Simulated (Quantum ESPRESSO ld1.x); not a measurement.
Np LXVII, 27 electrons, occupied as [Ar] 3d9 (the NIST ground configuration). All-electron calculation, Dirac Kohn-Sham, LDA (Slater exchange, Perdew-Zunger correlation), spin-unpolarised, spherical densities, point nucleus; open shells are shared between the two j in proportion to 2j + 1. Program: ld1.x of Quantum ESPRESSO 7.5.

Normalised radial functions P(r) = r R(r) (large component), r in bohr:

```
   r/bohr * 3d5/2, o 4s1/2 (the largest magnitude, 2.84, reaches the edge; | marks zero, & curves that meet)
0.0009755                             *  o
  0.00123                             *   o
 0.001564                             *   o
 0.001972                             *    o
 0.002507                             *     o
 0.003162                             *     o
 0.004019                             *     o
 0.005069                             *      o
 0.006444                             *     o
 0.008192                             *    o
  0.01033                             *   o
  0.01313                             |*o
  0.01656                            o|*
  0.02106                        o    | *
  0.02655                     o       |   *
  0.03376                   o         |      *
  0.04257                    o        |         *
  0.05412                         o   |              *
  0.06825                             |  o                *
  0.08676                             |          o             *
   0.1094                             |             o            *
   0.1391                             |        o               *
   0.1754                         o   |                   *
    0.223            o                |           *
   0.2812       o                     |     *
   0.3575             o               | *
   0.4509                     o       *
   0.5732                           o *
   0.7228                             &
   0.9189                             &
```

3d5/2: eigenvalue -7697.0 eV, 0 radial nodes, <r> = 0.133 bohr, 90 % of the charge inside 0.204 bohr. 4s1/2 (empty): eigenvalue -4908.5 eV, 3 radial nodes at r = 0.0151, 0.0626, 0.164 bohr, <r> = 0.276 bohr, 90 % of the charge inside 0.391 bohr.

Cost: the calculation behind this took 0.84 s of wall time on one thread (processor not recorded).
